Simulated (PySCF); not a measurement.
Computed vibrations of [RaO(OH)]−

[RaO(OH)]− (singlet). PySCF 2.14.0, RKS PBE0, Ra CRENBL with ECP78, O def2-SVP, H def2-SVP; non-relativistic Hamiltonian with scalar-relativistic core potentials where named; density fitting; no spin-orbit coupling. Central differences of gradients.

```xyz
4

Ra    0.0623   -0.0095   -0.1777
O     1.4488    0.0716    1.5543
O    -2.1825    0.0561    0.8431
H    -2.3229    0.1120    1.7948
```

Run from Python with OMP_NUM_THREADS=2. Where DIIS fails, smearing, a level shift and second-order steps follow.
It took 20 s on 2 threads of Intel(R) Xeon(R) 6975P-C (Granite Rapids), on a shared host.

(1) What are the harmonic wavenumbers and infrared intensities?

(2) Is this a minimum?

Answers

(1) Negative numbers are unstable modes, those under 60 cm⁻¹ near the noise; a finer grid moves soft modes by up to 10 cm⁻¹.
| cm⁻¹ | km/mol |
| --- | --- |
| 114 | 29.6 |
| 346 | 210.3 |
| 392 | 93.8 |
| 395 | 4.5 |
| 520 | 91.0 |
| 3879 | 4.6 |

(2) Yes. Ideal gas at 298.15 K and 1 bar: S = 314.2 J/(mol K), Cp = 65.4 J/(mol K), H − H(0 K) = 14.9 kJ/mol (rigid rotor, harmonic modes, spin degeneracy alone).
